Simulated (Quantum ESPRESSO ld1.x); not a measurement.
Results of a calculation; reference values are marked as such.
Input file for ld1.x (Quantum ESPRESSO 7.5):

```
 &input
    zed=89.0,
    iswitch=1,
    rel=0,
    dft='PBE',
    config='[Xe] 4f14 5d10 6s1.25 6p6 7s2',
    prefix='ld1',
    max_out_wfc=37,
    file_charge='ld1.rho',
 /
```

It prints (banner and zero overlaps left out):

```
     Program LD1 v.7.5 starts

     --------------------------- All-electron run ----------------------------

     atomic number is 89.00
     dft =PBE   lsd =0 sic =0 latt =0  beta=0.20 tr2=1.0E-14
     Exchange-correlation= PBE
                           (   1   4   3   4   0   0   0)
     mesh =2013 r(mesh) = 100.21959 a.u. xmin = -7.00 dx = 0.00800
     1 Ry =  13.60569312 eV

     n l     nl                  e(Ry)          e(Ha)          e(eV)
     1 0     1S 1( 2.00)     -6891.7320     -3445.8660    -93766.7905
     2 0     2S 1( 2.00)     -1187.0566      -593.5283    -16150.7279
     2 1     2P 1( 6.00)     -1147.0227      -573.5114    -15606.0390
     3 0     3S 1( 2.00)      -296.0089      -148.0044     -4027.4061
     3 1     3P 1( 6.00)      -276.5916      -138.2958     -3763.2198
     4 0     4S 1( 2.00)       -73.6538       -36.8269     -1002.1104
     4 1     4P 1( 6.00)       -64.8201       -32.4100      -881.9223
     3 2     3D 1(10.00)      -240.3290      -120.1645     -3269.8427
     5 0     5S 1( 2.00)       -16.6676        -8.3338      -226.7747
     5 1     5P 1( 6.00)       -13.3611        -6.6806      -181.7871
     4 2     4D 1(10.00)       -48.3957       -24.1979      -658.4571
     4 3     4F 1(14.00)       -25.7740       -12.8870      -350.6728
     5 2     5D 1(10.00)        -7.6592        -3.8296      -104.2094
     6 0     6S 1( 1.25)        -3.4989        -1.7494       -47.6049
     6 1     6P 1( 6.00)        -2.5601        -1.2801       -34.8321
     7 0     7S 1( 2.00)        -0.9705        -0.4852       -13.2041

     final scf error:  3.9E-15 reached in  37 iterations

     Etot =  -47449.324279 Ry,  -23724.662139 Ha, -645580.945033 eV

     Ekin =   47439.473520 Ry,   23719.736760 Ha,  645446.918630 eV
     Encl = -112484.041931 Ry,  -56242.020966 Ha,-1530423.355752 eV
     Eh   =   18418.812848 Ry,    9209.406424 Ha,  250600.715294 eV
     Exc  =    -823.568715 Ry,    -411.784358 Ha,  -11205.223205 eV
```

Run on one thread of a shared host, so times are rough (Intel(R) Xeon(R) Processor @ 2.60GHz): 0.6 s of CPU time, 0.82 s wall, 37 iterations on 2013 mesh points.
